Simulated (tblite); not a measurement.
Species: C₃H₈N₂Si.
Z-matrix (Å and degrees, GFN2-xTB geometry), rows numbered from 1:
```
C 
C   1  1.3290
C   2  1.4580  1  122.87
N   3  1.2561  2  122.35  1     2.50
Si  4  1.7192  3  133.21  2  -178.31
N   5  1.7246  4  102.51  3  -125.08
H   1  1.0767  2  122.44  3  -179.98
H   1  1.0769  2  119.95  3     0.05
H   2  1.0821  1  121.13  3  -179.90
H   3  1.0997  2  114.73  1  -177.64
H   5  1.4661  4  119.01  3    -9.56
H   5  1.4706  4  102.73  3   112.85
H   6  1.0075  5  117.41  4   -34.62
H   6  1.0064  5  117.76  4  -169.44
```

All values are computed: GFN2-xTB (tblite) harmonic vibrations without scaling, gas phase. Errors from tens to a few hundred cm⁻¹ against measured bands are possible. Modes of hydrogen on silicon can be 10 to 20 % off. One conformer, not necessarily the lowest.

Harmonic wavenumbers (cm⁻¹): 47.3, 93.6, 126.8, 156.8, 198.4, 258.1, 271.2, 514.5, 548.9, 553.2, 577.5, 587.9, 723.0, 804.8, 810.0, 873.2, 894.5, 905.1, 916.0, 978.2, 1016.6, 1089.8, 1283.2, 1362.6, 1377.9, 1523.5, 1642.0, 1735.6, 2170.3, 2222.5, 2810.6, 3061.0, 3104.9, 3139.1, 3478.5, 3517.1.

A = 7834, B = 1307, C = 1198 MHz; mass 100.046 u (most abundant isotopes); point group C1, symmetry number 1.

Zero-point energy?

Half the sum of the wavenumbers: 22687 cm⁻¹ = 64.86 kcal/mol.

Give the ideal-gas entropy at 200 K and 1 bar in the rigid-rotor, harmonic-oscillator model (classical rotation).

Translation 37.76, rotation 26.47, vibration 15.66: S = 79.9 cal/(mol K).

And Cp and H(200 K) − H(0)?

Cp = 24.63 cal/(mol K), of which vibrations give 16.68 (their classical limit is 36 R = 71.5); H(200 K) − H(0) = 3.30 kcal/mol without the zero-point energy, 1.71 from vibrations.

Blend soft modes into free rotors: weight 1/[1 + (100 cm⁻¹/ν̃)⁴] for the oscillator and the rest for a rotor with moment μB/(μ + B), μ = h/(8π²ν), B = 10⁻⁴⁴ kg m². What vibrational entropy results?

14.67 cal/(mol K) in place of 15.66, which changes −T·S at 200 K by +0.20 kcal/mol.

Which modes carry the vibrational entropy at 200 K?

47.3 cm⁻¹: 4.14; 93.6 cm⁻¹: 2.81; 126.8 cm⁻¹: 2.24; 156.8 cm⁻¹: 1.85; 198.4 cm⁻¹: 1.44; 258.1 cm⁻¹: 1.02 cal/(mol K); the other 30 give 2.16 together.

Hindered rotation and anharmonicity are outside this model. Other conformers, if any are populated, would add a mixing term that is left out. The structure is chiral; the term R ln 2 for an equal mix with its mirror image is left out.

The GFN2-xTB harmonic vibrations run behind this (14 atoms in its input) took 0.63 s on one thread of Arm Neoverse N1, with a peak memory of 0.18 GiB. The host was shared with other jobs.
